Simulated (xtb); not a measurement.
xtb input (GFN1-xTB):

```bash
xtb mol.xyz --gfn 1 --opt tight --chrg 1 --uhf 0
```
mol.xyz:
```
7

N     -1.09895445     0.24210559     0.04933160
C      0.18292093     0.38685930    -0.06554635
O      1.06504916    -0.54321309    -0.00639096
H     -1.55012573    -0.65357977     0.20314888
H     -1.70318167     1.05336799    -0.01456906
H      0.59089722     1.37957484    -0.22917117
H      0.73717246    -1.44955323     0.13967593
```

Output:

```
-----------------------------------------------------------
     |                   =====================                   |
     |                           x T B                           |
     |                   =====================                   |
     |                         S. Grimme                         |
     |          Mulliken Center for Theoretical Chemistry        |
     |                    University of Bonn                     |
      -----------------------------------------------------------

   xtb is free software: you can redistribute it and/or modify it under
   the terms of the GNU Lesser General Public License as published by
   the Free Software Foundation, either version 3 of the License, or
   (at your option) any later version.

   xtb is distributed in the hope that it will be useful,
   but WITHOUT ANY WARRANTY; without even the implied warranty of
   MERCHANTABILITY or FITNESS FOR A PARTICULAR PURPOSE.  See the
   GNU Lesser General Public License for more details.

   Cite this work as:
   * C. Bannwarth, E. Caldeweyher, S. Ehlert, A. Hansen, P. Pracht,
     J. Seibert, S. Spicher, S. Grimme, WIREs Comput. Mol. Sci., 2020, 11,
     e01493. DOI: 10.1002/wcms.1493

   for GFN2-xTB:
   * C. Bannwarth, S. Ehlert and S. Grimme., J. Chem. Theory Comput., 2019,
     15, 1652-1671. DOI: 10.1021/acs.jctc.8b01176
   for GFN1-xTB:
   * S. Grimme, C. Bannwarth, P. Shushkov, J. Chem. Theory Comput., 2017,
     13, 1989-2009. DOI: 10.1021/acs.jctc.7b00118
   for GFN0-xTB:
   * P. Pracht, E. Caldeweyher, S. Ehlert, S. Grimme, ChemRxiv, 2019, preprint.
     DOI: 10.26434/chemrxiv.8326202.v1
   for GFN-FF:
   * S. Spicher and S. Grimme, Angew. Chem. Int. Ed., 2020, 59, 15665-15673.
     DOI: 10.1002/anie.202004239

   for ALPB and GBSA implicit solvation:
   * S. Ehlert, M. Stahn, S. Spicher, S. Grimme, J. Chem. Theory Comput.,
     2021, 17, 4250-4261. DOI: 10.1021/acs.jctc.1c00471

   for ddCOSMO and CPCM-X implicit solvation:
   * M. Stahn, S. Ehlert, S. Grimme, J. Phys. Chem. A,
     2023, XX, XXXX-XXXX. DOI: 10.1021/acs.jpca.3c04382

   for DFT-D4:
   * E. Caldeweyher, C. Bannwarth and S. Grimme, J. Chem. Phys., 2017,
     147, 034112. DOI: 10.1063/1.4993215
   * E. Caldeweyher, S. Ehlert, A. Hansen, H. Neugebauer, S. Spicher,
     C. Bannwarth and S. Grimme, J. Chem. Phys., 2019, 150, 154122.
     DOI: 10.1063/1.5090222
   * E. Caldeweyher, J.-M. Mewes, S. Ehlert and S. Grimme, Phys. Chem. Chem. Phys.
     2020, 22, 8499-8512. DOI: 10.1039/D0CP00502A

   for sTDA-xTB:
   * S. Grimme and C. Bannwarth, J. Chem. Phys., 2016, 145, 054103.
     DOI: 10.1063/1.4959605

   in the mass-spec context:
   * V. Asgeirsson, C. Bauer and S. Grimme, Chem. Sci., 2017, 8, 4879.
[...]
         :: dispersion energy         -0.001239630397 Eh    ::
         :: halogen bond corr.         0.000000000000 Eh    ::
         :: add. restraining           0.000000000000 Eh    ::
         :: total charge               1.000000000000 e     ::
         :::::::::::::::::::::::::::::::::::::::::::::::::::::

           -------------------------------------------------
          |                Property Printout                |
           -------------------------------------------------

    * Orbital Energies and Occupations

         #    Occupation            Energy/Eh            Energy/eV
      -------------------------------------------------------------
         1        2.0000           -1.0910448             -29.6888
         2        2.0000           -1.0741946             -29.2303
         3        2.0000           -0.9604714             -26.1358
         4        2.0000           -0.9035800             -24.5877
         5        2.0000           -0.8889692             -24.1901
         6        2.0000           -0.8737568             -23.7761
         7        2.0000           -0.8250283             -22.4502
         8        2.0000           -0.7850442             -21.3621
         9        2.0000           -0.7514865             -20.4490 (HOMO)
        10                         -0.5398452             -14.6899 (LUMO)
        11                         -0.3839103             -10.4467
        12                         -0.3676711             -10.0048
        13                         -0.3448505              -9.3839
        14                         -0.3071960              -8.3592
        15                         -0.0469015              -1.2763
        16                         -0.0141413              -0.3848
        17                          0.0491583               1.3377
        18                          0.1674864               4.5575
        19                          0.2062528               5.6124
        20                          0.3215787               8.7506
      -------------------------------------------------------------
                  HL-Gap            0.2116413 Eh            5.7591 eV
             Fermi-level           -0.6456659 Eh          -17.5695 eV

  Mulliken/CM5 charges         n(s)   n(p)   n(d)
     1N    -0.28701 -0.75774   1.424  3.863  0.000
     2C     0.48495  0.53742   0.986  2.529  0.000
     3O    -0.38923 -0.59392   1.658  4.731  0.000
     4H     0.29909  0.48941   0.701  0.000  0.000
Note: The following floating-point exceptions are signalling: IEEE_DENORMAL
normal termination of xtb
     5H     0.30890  0.49734   0.691  0.000  0.000
     6H     0.14627  0.21995   0.854  0.000  0.000
     7H     0.43703  0.60755   0.563  0.000  0.000

Wiberg/Mayer (AO) data.
largest (>0.10) Wiberg bond orders for each atom

 ---------------------------------------------------------------------------
     #   Z sym  total        # sym  WBO       # sym  WBO       # sym  WBO
 ---------------------------------------------------------------------------
     1   7 N    3.478 --     2 C    1.567     4 H    0.884     5 H    0.878
                             3 O    0.147
     2   6 C    3.828 --     1 N    1.567     3 O    1.309     6 H    0.939
     3   8 O    2.267 --     2 C    1.309     7 H    0.791     1 N    0.147
     4   1 H    0.909 --     1 N    0.884
     5   1 H    0.906 --     1 N    0.878
     6   1 H    0.980 --     2 C    0.939
     7   1 H    0.811 --     3 O    0.791
 ---------------------------------------------------------------------------

Topologies differ in total number of bonds
Writing topology from bond orders to xtbtopo.mol

 dipole moment from electron density (au)
     X       Y       Z
  -1.3690  -0.1433   0.1212  total (Debye):    3.512

           -------------------------------------------------
          |                Geometry Summary                 |
           -------------------------------------------------

      molecular mass/u    :       46.0486070
   center of mass at/Å    :        0.0329151      -0.0033708      -0.0019984
  moments of inertia/u·Å² :        0.8170313E+01   0.4578458E+02   0.5395490E+02
rotational constants/cm⁻¹ :        0.2063279E+01   0.3681945E+00   0.3124393E+00

 * 6 selected distances

     #   Z          #   Z                                           value/Å
     1   7 N        2   6 C                                       1.2928905 (max)
     2   6 C        3   8 O                                       1.2737922
     1   7 N        4   1 H                                       1.0124418
     1   7 N        5   1 H                                       1.0115735
     2   6 C        6   1 H                                       1.0922060
     3   8 O        7   1 H                                       0.9765231 (min)

 * 5 distinct bonds (by element types)

   Z      Z             #   av. dist./Å        max./Å        min./Å
   1 H    6 C           1     1.0922060     1.0922060     1.0922060
   1 H    7 N           2     1.0120077     1.0124418     1.0115735
   6 C    7 N           1     1.2928905     1.2928905     1.2928905
   1 H    8 O           1     0.9765231     0.9765231     0.9765231
   6 C    8 O           1     1.2737922     1.2737922     1.2737922

optimized geometry written to: xtbopt.xyz

           -------------------------------------------------
          | TOTAL ENERGY              -11.691530973998 Eh   |
          | GRADIENT NORM               0.000040856429 Eh/α |
          | HOMO-LUMO GAP               5.759054013076 eV   |
           -------------------------------------------------

------------------------------------------------------------------------
------------------------------------------------------------------------
 total:
 SCF:
 ANC optimizer:
```
